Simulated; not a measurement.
Values are calculated unless marked as measured or tabulated.
Polarisability of the astatine ion At+, [Hg] 6p4, at imaginary frequency. Code: a radial shooting solver on a logarithmic mesh with Libxc functionals. Model: scalar-relativistic Kohn-Sham, LDA (Slater exchange, VWN5 correlation), spin-polarised, spherical densities, finite nucleus; open shells are filled with parallel spins first (spin-orbit coupling, left out, can overturn this in heavy ions); Fermi nuclear charge, rms radius 5.5391 fm. Response by self-consistent Sternheimer equations with the Hartree and adiabatic LDA kernel, the relativistic mass of each level held fixed and spin-orbit coupling left out.

| w (hartree) | alpha1(iw) (bohr^3) |
|---|---|
| 0.00266 | 24.36 |
| 0.0143 | 24.33 |
| 0.0360 | 24.22 |
| 0.0697 | 23.84 |
| 0.118 | 22.95 |
| 0.186 | 21.21 |
| 0.280 | 18.39 |
| 0.413 | 14.66 |
| 0.605 | 10.64 |
| 0.892 | 7.061 |
| 1.35 | 4.347 |
| 2.12 | 2.470 |
| 3.59 | 1.216 |
| 6.94 | 0.4533 |
| 17.5 | 0.1061 |

Static values: alpha1 = 24.36 bohr^3 (3.609 angstrom^3; uncoupled 39.43). C6 = 244.1, triple-dipole C9 = 4185 atomic units. One-pole (London) frequency 4 C6 / (3 alpha1^2) = 0.549 hartree, against 0.517 for minus the highest occupied eigenvalue.

Timing: the run behind this took 2.3 s (wall time) on one thread (processor not recorded).
